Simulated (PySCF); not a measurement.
C2H3O, doublet, geometry from GFN2-xTB.

Here is a job for PySCF.
```python
from pyscf import gto, scf, dft, solvent

mol = gto.M(
    atom='''
O     1.100602    0.246238   -0.401638
C     0.040807    0.357824    0.205885
H    -0.136440    1.236323    0.851899
C    -1.013430   -0.577298    0.147867
H    -1.923061   -0.430955    0.701326
H    -0.909579   -1.458429   -0.462633
''',
    basis='6-31g',
    charge=0,
    spin=1,
    verbose=4,
)

mf = dft.UKS(mol)
mf.xc = 'm062x'
mf = mf.PCM()
mf.with_solvent.method = 'IEF-PCM'
mf.with_solvent.eps = 19.264
mf.kernel()
```

Task: What does this run give for the nuclear repulsion energy, Mulliken (on the basis functions themselves) charges in atom order, <S^2>, number of basis functions?

Result: 
```
Property                                                                                                            Result
------------------------------------------------------------------  ------------------------------------------------------
nuclear repulsion energy                                                                                        63.9533 Eh
Mulliken (on the basis functions themselves) charges in atom order  O1 -0.47, C2 0.16, H3 0.16, C4 -0.26, H5 0.21, H6 0.20
<S^2>                                                                                                                0.771
number of basis functions                                                                                               33
```

These values belong to the state on which the SCF converged, which isn't shown to be the lowest.

Task: Roughly what does it cost on one core?

Result: around 13 core-seconds (rough).
